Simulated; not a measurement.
**What each rung costs, and what it gives**

Saddle point of CH$_{7}$FOSi, singlet (CH₆OSi ([CH3][SiH2][OH]) + HF → SiH₃OF ([OH][SiH2][F]) + CH₄; bonds formed: Si1–F7, C2–H6; bonds broken: Si1–C2, H6–F7), PBE0-D4/def2-TZVP structure:

```tsv
atom	x (Å)	y (Å)	z (Å)
Si1	-0.4790	0.6849	-0.2873
C2	0.2847	-1.2713	-0.1478
H3	-0.5873	0.4652	-1.7561
H4	-1.8684	0.7458	0.2107
O5	0.5086	1.9886	-0.3038
H6	0.2186	-0.4836	0.9004
F7	0.0257	0.4640	1.6467
H8	0.6142	-1.9670	0.6382
H9	1.1000	-1.1830	-0.8632
H10	-0.5923	-1.7277	-0.6080
H11	0.7753	2.2842	0.5702
```

Barriers are electronic and count from the start structure reached by relaxing down the imaginary mode.

Program: an electronic-structure code. Basis: as named in each row. Cores are frozen in the correlated methods. B3LYP uses VWN-RPA correlation. Extrapolation: Hartree–Fock as exp(−7.88 √X), correlation as X^−2.97.

Times are rough, for one single point on 4 threads of a shared host (Arm Neoverse V2).

The estimate by CCSD(T) at an estimated basis limit (MP2 extrapolated from triple and quadruple zeta, plus CCSD(T) − MP2 in triple zeta) is 1.820 eV.

```csv
method,basis,time (s),barrier (eV),method less estimate
HF,STO-3G,under 1,4.290,2.470
PBE-D4,STO-3G,under 1,1.781,-0.040
SPW92,def2-SVP,under 1,1.015,-0.805
B3LYP-D4,6-31G,under 1,1.975,0.155
PBE-D4,def2-SVP,under 1,1.297,-0.524
PBE0-D4,def2-SVP,under 1,1.561,-0.260
SPW92,def2-TZVPP,under 1,1.191,-0.629
BLYP-D4,def2-TZVPP,1,1.636,-0.184
PBE-D4,def2-TZVPP,1,1.459,-0.362
B3LYP-D4,def2-TZVPP,2,1.770,-0.050
BHLYP-D4,def2-TZVPP,2,1.975,0.155
PBE0-D4,def2-TZVPP,2,1.654,-0.166
CAM-B3LYP-D4,def2-TZVPP,2,1.773,-0.048
CCSD(T),def2-SVP,2,1.907,0.087
wB97M-V,def2-SVP,2,1.568,-0.252
r2SCAN-D4,def2-TZVPP,2,1.538,-0.283
r2SCAN0-D4,def2-TZVPP,3,1.690,-0.130
RPA on PBE,def2-TZVPP,3,1.790,-0.030
B2PLYP,def2-TZVPP,3,1.795,-0.025
PBE-QIDH,def2-TZVPP,3,1.764,-0.056
wB97X-V,def2-TZVPP,5,1.735,-0.086
wB97M-V,def2-TZVPP,5,1.685,-0.135
B97M-V,def2-TZVPP,6,1.700,-0.121
MP2,def2-QZVPP,13,1.757,-0.063
CCSD(T),def2-TZVPP,69,1.826,0.005
```

All methods are single points on the PBE0-D4 structures.

No T1 diagnostic of these runs exceeds 0.012.

Labels in which every atom is bracketed show which atoms are joined, not bond orders.
